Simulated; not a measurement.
Starting geometry of a relaxation: C3H7Si (intended: SMILES [CH]1CC[SiH2]1), positions of C2 and Si4 exchanged.

```xyz
11

C      0.7832     0.9773    -0.0728
C      1.0281    -0.8331    -0.3844
C     -0.8186    -0.6520     0.1187
Si    -0.6500     0.8689     0.3053
H      1.3339     1.9048    -0.1157
H     -1.3091     1.4664    -0.3357
H     -0.8430     1.2031     1.3327
H     -1.1263    -1.1597     1.0289
H     -1.5441    -0.8983    -0.6535
H      1.8684    -1.6039     0.5374
H      1.2775    -1.2735    -1.7610
```
Charge 0, spin multiplicity 2.

Task: Does this structure survive relaxation with PBE0/def2-TZVP, unrestricted as run, and what comes out?

Result: After 12 energy evaluations the energy has fallen by 339.5 kcal/mol and it is the intended molecule with like atoms exchanged. Against the start: Newly counted as bonds: C1–C2 (1.85 → 1.50 Å), C2–C3 (1.92 → 1.56 Å), C2–H10 (1.47 → 1.10 Å), C2–H11 (1.47 → 1.10 Å). The end point (Cs): minimum.

Final geometry:
```xyz
11

C      0.9844     0.8217    -0.1423
C      0.8336    -0.6643    -0.3250
C     -0.6689    -0.8542     0.0518
Si    -0.7772     1.0129     0.3623
H      1.8975     1.3815    -0.3045
H     -1.6760     1.8060    -0.5283
H     -1.0581     1.4614     1.7588
H     -0.8228    -1.4938     0.9212
H     -1.2780    -1.2396    -0.7663
H      1.5083    -1.2414     0.3226
H      1.0572    -0.9902    -1.3504
```

At the end point <S²> = 0.76. Bonds are judged by distance (1.2 times the sum of covalent radii, 1.32 for bridging hydrogen, 1.5 where pieces are held stiffly; atoms across a flat four-ring of two O, N, S or halogen bridges, and doubly bridged s-block atoms, are not joined).
